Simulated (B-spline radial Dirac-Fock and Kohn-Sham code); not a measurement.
X-ray scattering factor of Es⁶⁷⁺

System: the Es⁶⁷⁺ ion in the configuration [Ar] 3d10 4s2 4p2.

Model: configuration-average Dirac-Fock orbitals. Program: a radial finite-basis atomic code. f₀ is the Fourier transform of the spherical electron density, S the Waller-Hartree incoherent function, and s = sin θ/λ. The electron scattering factor follows from the Mott-Bethe formula f_e = 0.023934 Å⁻¹·(Z − f₀)/s².

```
s (Å⁻¹)      f₀       S  f_e (Å)
      0  32.000   0.000        –
   0.05  31.988   0.013  641.550
    0.1  31.950   0.053  160.476
   0.15  31.889   0.119   71.389
    0.2  31.803   0.211   40.208
   0.25  31.692   0.327   25.775
    0.3  31.559   0.467   17.935
   0.35  31.402   0.630   13.207
    0.4  31.224   0.815   10.138
   0.45  31.024   1.019    8.034
    0.5  30.803   1.242    6.529
    0.6  30.303   1.737    4.567
    0.7  29.732   2.286    3.383
    0.8  29.099   2.876    2.614
    0.9  28.413   3.493    2.086
      1  27.684   4.128    1.707
    1.1  26.921   4.770    1.426
    1.2  26.132   5.410    1.211
    1.4  24.514   6.666    0.910
    1.6  22.890   7.867    0.712
    1.8  21.305   9.003    0.574
      2  19.793  10.076    0.474
    2.5  16.423  12.516    0.316
      3  13.653  14.647    0.227
    3.5  11.397  16.511    0.171
      4   9.580  18.160    0.134
      5   7.074  20.964    0.088
      6   5.709  23.178    0.062
```

f₀ starts at the number of electrons, 32, and has fallen to half at s ≈ 2.58 Å⁻¹. The sum of ⟨r²⟩ over the electrons is 0.6739 bohr². For an ion f_e diverges as s goes to zero, because of the net charge.

Values without a named source are computed, but for edge energies of neutral atoms, which are taken from tables.
